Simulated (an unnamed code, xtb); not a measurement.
**Relative energy of two isomers of C6H4O**

Structure a: `C#CC1=CC(=O)C1`, a singlet. Structure b: `C#CC1=CCC1=O`, a singlet. Both are isolated molecules in the gas phase, relaxed with r2SCAN-D4/def2-SVP.

Energies in hartree; the thermal terms are from GFN2-xTB frequencies at re-optimised GFN2-xTB minima (ideal gas, soft modes damped towards free rotors, one conformer each, 298.15 K, 1 atm) and include the zero-point energy:

```
                              a           b
E, CCSD(T)/def2-SVP  −305.064483  −305.063338
    E, MP2/def2-SVP  −304.988252  −304.986597
  E, MP2/def2-TZVPP  −305.540343  −305.538325
  zero-point energy     0.075334     0.075227
       H(298 K) − E     0.082821     0.082782
       G(298 K) − E     0.044889     0.044646
```

Question: Correct the CCSD(T) difference for the basis set by the MP2 change, then work out ΔE, ΔE₀, ΔH and ΔG for a → b in kJ/mol (1 Eh = 2625.50 kJ/mol) and the equilibrium ratio [b]/[a].

Answer: 1. Differences b − a: CCSD(T) +0.001145, MP2 in the small set +0.001655, MP2 in the large set +0.002018 Eh.
2. ΔE = +0.001145 + (+0.002018 − (+0.001655)) = +0.001508 Eh = +3.96 kJ/mol.
3. ΔE₀ = ΔE + ΔZPE = +0.001508 + (−0.000107) Eh = +3.68 kJ/mol.
4. ΔH = ΔE + (−0.000039) Eh = +3.86 kJ/mol.
5. ΔG = ΔE + (−0.000243) Eh = +3.32 kJ/mol, so ΔS = (ΔH − ΔG)/T = +1.8 J/(mol K).
6. kT = 0.9442 mEh, so K = [b]/[a] = exp(−ΔG/kT) = exp(−1.34) ≈ 0.26.

The two are too close for this level to say which is favoured. An error of 4 kJ/mol in ΔG would change K by a factor of 5. Mirror images and further conformers aren't counted.

As drawn, both hold the same kinds of bond in the same numbers.

Other levels gave ΔE = +9.3 (GFN2-xTB); −1.4 (HF/STO-3G, GFN2-xTB geometries); +7.6 (r2SCAN-D4/def2-SVP//GFN2-xTB); +7.4 (r2SCAN-D4/def2-SVP); +2.5 (HF/def2-SVP); +4.3 (MP2/def2-SVP); +3.0 (CCSD(T)/def2-SVP) kJ/mol. The correlated steps freeze 7 core orbitals. Programs: unnamed code, xtb 6.7.1.

Wall time of the runs with 11 atoms in the input: unnamed code (10 runs), 0.26 to 21 s each. They ran on 2 threads of Intel Xeon at 2.7 GHz. The times give a sense of scale. The hosts were shared, and the unnamed code was a development build.
